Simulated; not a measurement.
A set of 12 reactions (redistribution), with CCSD(T)/CBS values in kJ/mol:

| reaction | ΔE |
| --- | --- |
| `CO[Si](C)(O)Cl` + `OB(F)Br` → `C[Si](O)(Cl)Br` + `COB(O)F` | -42.6 |
| `NB([SiH3])CF` + `C=C[Si](O)(Cl)OC` → `C=CB(N)CF` + `CO[Si](O)([SiH3])Cl` | 4.9 |
| `F[BH][SnH2][SiH3]` + `FCC[SiH3]` → `FBC[SiH3]` + `F[CH2][SnH2][SiH3]` | -37.7 |
| `CB(N)N` + `Cl[Si]Br` → `CB(N)Br` + `N[Si]Cl` | 9.7 |
| `[CH3][AlH][BH]S` + `N=C(Cl)[SeH]` → `SBCl` + `[CH3][AlH][C](=N)[SeH]` | -170.5 |
| `FBC[SiH3]` + `FCC=[Se]` → `[SiH3]CC=[Se]` + `FBCF` | 19.1 |
| `O[SiH]([SiH3])[O][AlH2]` + `S[SiH2]S` → `O[SiH]([SiH3])S` + `[AlH2][O][SiH2]S` | -2.3 |
| `[OH][Au]` + `C[O][Sn]([O]C)([O]C)[O]C` → `C[O][Au]` + `C[O][Sn]([OH])([O]C)[O]C` | -3.8 |
| `CB(Cl)N([SiH3])[SiH3]` + `N[SiH3]` → `CB([SiH3])Cl` + `NN([SiH3])[SiH3]` | 359.8 |
| `F[Si](F)(Cl)O[SiH3]` + `[CH3][AlH][NH][SiH2]Cl` → `F[Si](F)(Cl)N[SiH2]Cl` + `[CH3][AlH][O][SiH3]` | -0.7 |
| `F[Si](F)(F)[SiH3]` + `O=[CH][AlH][OH]` → `O[Si](F)(F)[SiH3]` + `O=[CH][AlH][F]` | -9.5 |
| `[F][AlH][SH]` + `[F][Zr]([F])([F])[SeH]` → `[F][AlH][SeH]` + `[F][Zr]([F])([F])[SH]` | 0.9 |

Isolated molecules relaxed with PBE0-D4/def2-TZVP; ΔE leaves out vibrations. CBS: MP2 limit from def2 TZ/QZ plus the TZ coupled-cluster correction, frozen cores. This one scheme is used for every species. Functionals use def2-TZVPP. B3LYP here is the variant with VWN-RPA as its local correlation; programs differ in this. def2 core potentials past Kr. For Au, Br, Se, Sn, Zr outer-core shells are correlated without core-valence functions, which leaves a few kJ/mol of doubt a bond. Scalar relativity is left out up to krypton. Each species was taken in one conformer, which may not be the lowest.

Problem. Give the mean, mean absolute and largest difference (level minus CCSD(T)/CBS, kJ/mol) for: r2SCAN-D4, PBE0-D4, B3LYP-D4, ωB97M-V, B2PLYP, r2SCAN, PBE0, B3LYP, HF/def2-TZVPP, MP2/def2-TZVPP, CCSD(T)/def2-TZVPP, HF/def2-QZVPP, SCS-MP2/def2-QZVPP, MP2/CBS(def2). (An estimate is asked.)

Solution. The program gave:
| level | mean | mean absolute | largest |
| --- | --- | --- | --- |
| r2SCAN-D4 | -0.9 | 2.9 | -9.0 |
| PBE0-D4 | -1.1 | 4.4 | -17.7 |
| B3LYP-D4 | -1.5 | 3.4 | -12.8 |
| ωB97M-V | 0.1 | 1.3 | -2.7 |
| B2PLYP | -0.9 | 1.9 | -6.7 |
| r2SCAN | -1.1 | 3.2 | -10.6 |
| PBE0 | -1.3 | 5.1 | -22.4 |
| B3LYP | -1.7 | 4.4 | -21.2 |
| HF/def2-TZVPP | -0.5 | 2.1 | -5.0 |
| MP2/def2-TZVPP | 0.6 | 3.1 | 15.4 |
| CCSD(T)/def2-TZVPP | 0.0 | 1.7 | 3.6 |
| HF/def2-QZVPP | -0.1 | 2.1 | -5.2 |
| SCS-MP2/def2-QZVPP | 0.5 | 1.9 | 8.6 |
| MP2/CBS(def2) | 0.6 | 3.3 | 18.8 |

The largest T1 diagnostic in the set is 0.033, for `C[O][Au]` (customary mark 0.02).

CCSD(T)/CBS is a level of theory with its own doubt, and the functionals carry their triple-zeta basis error, so these figures describe this set and don't rank the functionals.

Wall times of runs on species here (3 to 21 atoms): PBE0-D4/def2-TZVPP single point (47 runs), 0.6 to 25 s each on 2 to 4 threads, plus one NVIDIA H100 GPU for 7 of the runs; B3LYP-D4/def2-TZVPP single point (47 runs), 0.85 to 25 s each on 2 to 4 threads, plus one NVIDIA H100 GPU for 7 of the runs; wB97M-V/def2-TZVPP single point (47 runs), 2.3 to 37 s each on 2 to 4 threads, plus one NVIDIA H100 GPU for 7 of the runs; MP2/def2-QZVPP single point (39 runs), 5.5 to 53 s each on 2 to 4 threads, plus one NVIDIA H100 GPU for 6 of the runs; CCSD(T)/def2-TZVPP single point (47 runs), 3.4 s to 9.1 min each on 2 to 4 threads, plus one NVIDIA H100 GPU for 10 of the runs; CCSD(T)/def2-QZVPP single point (8 runs), 7 s to 6.5 min each on 2 to 4 threads, plus one NVIDIA H100 GPU for 3 of the runs. They ran on various AMD EPYC, Arm Neoverse and Intel Xeon processors (where recorded). Some hosts and some GPUs were shared, and the program was a development build.
